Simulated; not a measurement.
Cn0.8+, configuration [Hg] 5f14 6p(up 3, down 2.2) 6d10 7s2 (fractional occupations, a model configuration).

Calculated with a radial shooting solver on a logarithmic mesh with Libxc functionals: non-relativistic Kohn-Sham, r2SCAN, spin-polarised, spherical densities, point nucleus; meta-GGA in the generalised Kohn-Sham scheme; relativity is left out, which matters for an element this heavy.

Energy parts (eV):
part                       energy
total                 -1114084.96
kinetic                1113903.74
electron-nucleus      -2639558.84
Hartree                 427915.08
exchange-correlation    -16344.94

Orbitals (lengths in bohr, moments of r in powers of bohr; r(90%) holds 90 % of the orbital's charge):
| orbital | occ. | eigenvalue (eV) | r(90%) |
|---|---|---|---|
| 1s up | 1 | -151272.0 | 0.0240 |
| 1s down | 1 | -151271.9 | 0.0240 |
| 2s up | 1 | -27359.48 | 0.0857 |
| 2s down | 1 | -27359.45 | 0.0857 |
| 2p up | 3 | -26632.83 | 0.0759 |
| 2p down | 3 | -26632.77 | 0.0759 |
| 3s up | 1 | -7391.806 | 0.200 |
| 3s down | 1 | -7391.792 | 0.200 |
| 3p up | 3 | -7021.622 | 0.193 |
| 3p down | 3 | -7021.584 | 0.193 |
| 3d up | 5 | -6330.122 | 0.171 |
| 3d down | 5 | -6330.074 | 0.171 |
| 4s up | 1 | -2097.721 | 0.401 |
| 4s down | 1 | -2097.674 | 0.401 |
| 4p up | 3 | -1914.645 | 0.401 |
| 4p down | 3 | -1914.585 | 0.401 |
| 4d up | 5 | -1570.848 | 0.397 |
| 4d down | 5 | -1570.779 | 0.397 |
| 4f up | 7 | -1087.698 | 0.378 |
| 4f down | 7 | -1087.632 | 0.378 |
| 5s up | 1 | -523.1913 | 0.776 |
| 5s down | 1 | -523.0436 | 0.775 |
| 5p up | 3 | -442.4626 | 0.799 |
| 5p down | 3 | -442.3128 | 0.799 |
| 5d up | 5 | -295.7578 | 0.857 |
| 5d down | 5 | -295.5932 | 0.857 |
| 5f up | 7 | -108.2471 | 1.02 |
| 5f down | 7 | -108.0046 | 1.01 |
| 6s up | 1 | -91.2022 | 1.64 |
| 6s down | 1 | -90.2561 | 1.64 |
| 6p up | 3 | -64.3503 | 1.79 |
| 6p down | 2.2 | -63.4819 | 1.79 |
| 6d up | 5 | -22.0683 | 2.37 |
| 6d down | 5 | -21.4893 | 2.40 |
| 7s up | 1 | -11.0796 | 4.41 |
| 7s down | 1 | -11.0584 | 4.42 |

The highest occupied level is 7s down at -11.058 eV. Summed over all electrons, <r^2> = 79.81 bohr^2, which gives a Langevin (diamagnetic) susceptibility term of -63.2 x 10^-6 cm^3/mol. The electron density at the nucleus is 1.021e+06 e/bohr^3. The spin density at the nucleus is 0.7466 e/bohr^3 (1s -0.3284, 2s 0.0370, 3s 0.1348, 4s 0.1456, 5s 0.4635, 6s 0.2018, 7s 0.0922). The density falls to 0.001 e/bohr^3 at r = 4.50 bohr. Spin moment in Bohr magnetons: 0.8.

The run behind this needed 0.37 s on one thread (processor not recorded).
